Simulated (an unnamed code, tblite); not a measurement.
Removing and adding an electron: TiHMe3 (C₃H₁₀Ti). Charge 0, multiplicity 1. Geometry: PBE0-D4/def2-SVP. The unnamed code, gas phase; energy differences of separate SCF runs; the oxidised species was run as a doublet alone; the reduced species was run as a doublet alone.

```
atom    x (Å)    y (Å)    z (Å)
 Ti1  -0.2894   0.3842  -0.0357
  H2  -1.3473   1.7252  -0.1741
  C3   1.5585   0.9443  -0.6944
  H4   1.3963   1.9255  -1.1816
  H5   1.9772   0.2393  -1.4321
  H6   2.2659   1.0702   0.1429
  C7  -1.0286  -1.1296  -1.1902
  H8  -2.1242  -0.9786  -1.2224
  H9  -0.8116  -2.1263  -0.7704
 H10  -0.6253  -1.0640  -2.2153
 C11  -0.2327  -0.1903   1.9211
 H12  -0.8377  -1.0987   2.0834
 H13  -0.6925   0.6524   2.4731
 H14   0.7913  -0.3535   2.2958
```

The xTB rows come from tblite. HOMO above LUMO, or a gap near zero within one spin, warns that the state may not be the lowest or that an electron is smeared out.

| level | −HOMO (eV) | vertical IE (eV) | −LUMO (eV) | vertical EA (eV) | HOMO–LUMO gap (eV) | IE − EA (eV) | remarks |
| --- | --- | --- | --- | --- | --- | --- | --- |
| GFN1-xTB | 11.07 | 13.82 | 9.33 | 6.44 | 1.74 | 7.38 | – |
| GFN2-xTB | 9.51 | 12.34 | 7.51 | 4.57 | 2.00 | 7.77 | – |
| PBE-D4/def2-TZVP | 6.34 | 9.19 | 2.85 | – | 3.49 | – | gap within one spin near zero (+1 doublet) |
| PBE-D4/def2-TZVPD | 6.36 | – | 2.88 | 0.10 | 3.48 | – | HOMO above zero (-1 doublet) |
| r2SCAN-D4/def2-TZVP | 6.63 | 9.34 | 2.60 | – | 4.04 | – | – |
| r2SCAN-D4/def2-TZVPD | 6.64 | – | 2.61 | 0.05 | 4.03 | – | HOMO above zero (-1 doublet) |
| PBE0-D4/def2-TZVP | 7.71 | 9.52 | 1.52 | – | 6.20 | – | – |
| PBE0-D4/def2-TZVPD | 7.72 | – | 1.54 | 0.32 | 6.19 | – | HOMO above zero (-1 doublet) |

   A HOMO above zero means that the electron is unbound at that level or that self-interaction error raises the level; the energy of removing that electron tells which. Raw xTB energy differences between charge states are shifted by several eV; the methods need an empirical correction for them.

Time and hardware: 18 timed runs behind this (inputs of 14 atoms), on Arm Neoverse V1. Among them: PBE0-D4/def2-TZVP single point in the unnamed code (2 runs), 2.9 to 14 s each on 4 threads; PBE0-D4/def2-TZVPD single point in the unnamed code (2 runs), 4 to 21 s each on 4 threads; r2SCAN-D4/def2-TZVPD single point in the unnamed code (2 runs), 6 to 29 s each on 4 threads. The times give a sense of scale, and aren't a controlled comparison. The hosts were shared with other jobs. The unnamed code was a development build.
